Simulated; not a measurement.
Fm3+, 97 electrons, occupied as [Rn] 5f11. All-electron calculation, scalar-relativistic Kohn-Sham, PBEsol, spin-unpolarised, spherical densities, point nucleus. Program: a radial shooting solver on a logarithmic mesh with Libxc functionals.

X-ray form factor f0, the Fourier transform of the density (f0(0) = 97):

sin(theta)/lambda (1/angstrom)  f0 (electrons)
0.05                                    96.126
0.1                                     93.645
0.15                                    89.927
0.2                                     85.449
0.25                                    80.672
0.3                                     75.946
0.4                                     67.405
0.5                                     60.384
0.6                                     54.643
0.8                                     45.760
1                                       39.166
1.25                                    32.901
1.5                                     27.879
2                                       20.255

The calculation behind this needed 0.28 s of wall time on one thread of Arm Neoverse N1. The host was shared, so the time is rough.
